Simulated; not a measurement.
Reactions of `N[SiH](O)[Si](N)(Cl)Cl`.

Calculated with an electronic-structure code (gas phase, PBE0-D4/def2-TZVP geometries, no zero-point term in ΔE). CCSD(T)/CBS adds triple-zeta CCSD(T) − MP2 to the extrapolated MP2 energy (def2 sets, frozen cores). This one scheme is used for every species. DFT in def2-TZVPP. For Ga, Ge, Se outer-core shells are correlated without core-valence functions, which leaves a few kJ/mol of doubt a bond. Scalar relativity is left out up to krypton. Each species was taken in one conformer, which may not be the lowest.

```
                                                                                                  reaction  HF/CBS(def2) (kJ/mol)  ωB97X-V (kJ/mol)
                       `N[SiH](O)[Si](N)(Cl)Cl` + `N[SiH](N)F` → `N[Si@H](O)N[Si@@H](N)F` + `N[SiH](Cl)Cl`                   -104               -88
       `N[SiH](O)[Si](N)(Cl)Cl` + `N[SiH2]O[Si](N)(F)F` → `N[SiH2]O[Si](N)(Cl)Cl` + `N[SiH](O)[Si](N)(F)F`                     19                14
                                        `N[SiH](O)[Si](N)(Cl)Cl` + `C=N` → `C=N[SiH](N)O` + `N[SiH](Cl)Cl`                    -86               -55
                  `N[SiH](O)[Si](N)(Cl)Cl` + `[F][GaH][SeH]` → `N[SiH](F)[Si](N)(Cl)Cl` + `[OH][GaH][SeH]`                    -14               -14
               `N[SiH](O)[Si](N)(Cl)Cl` + `N[SiH2]S[SiH2]N` → `N[SiH2]S[SiH](N)O` + `N[SiH2][Si](N)(Cl)Cl`                     -8               -11
                         `N[SiH](O)[Si](N)(Cl)Cl` + `N[SiH](F)F` → `N[SiH](O)[Si](N)(F)F` + `N[SiH](Cl)Cl`                     11                12
     `N[SiH](O)[Si](N)(Cl)Cl` + `N[SiH2][Si](N)(Cl)Cl` → `N[Si](Cl)(Cl)[Si](N)(Cl)Cl` + `N[SiH2][SiH](N)O`                     20                16
                           `N[SiH](O)[Si](N)(Cl)Cl` + `N=C(Cl)CO` → `N[SiH](Cl)[Si](N)(Cl)Cl` + `N=C(O)CO`                    -36               -28
                 `N[SiH](O)[Si](N)(Cl)Cl` + `[NH2][GeH2][NH2]` → `[NH2][GeH2][SiH](N)O` + `N[Si](N)(Cl)Cl`                    -78               -71
`N[SiH](O)[Si](N)(Cl)Cl` + `N[Si@@H](F)O[Si@@H](N)F` → `N[SiH](F)[Si](N)(Cl)Cl` + `N[Si@H](F)O[Si@@H](N)O`                     -2                -5
```

Problem. Give the CCSD(T)/CBS values in the same order. (Estimate.)

Solution. The calculation gave: -93, 19, -58, -19, -12, 15, 14, -20, -74, -4 kJ/mol.

Largest T1 diagnostic: 0.013, for `N=C(O)CO`.

Wall-clock times of runs on species here (5 to 15 atoms): PBE0-D4/def2-TZVPP single point (26 runs), 0.8 to 19 s each on 2 to 4 threads, plus one NVIDIA H100 GPU for 13 of the runs; wB97X-V/def2-TZVPP single point (26 runs), 2.8 to 36 s each on 2 to 4 threads, plus one NVIDIA H100 GPU for 13 of the runs; PBE0-D4/def2-TZVP relaxation (26 runs), 8 s to 3.9 min each on 2 to 4 threads, plus one NVIDIA H100 GPU for 14 of the runs; PBE0-D4/def2-TZVP vibrational analysis (10 runs), 11 s to 4.5 min each on 2 to 4 threads. They ran on various AMD EPYC, Arm Neoverse and Intel Xeon processors (where recorded). Some hosts and some GPUs were shared, so the times are rough. The program was a development build.
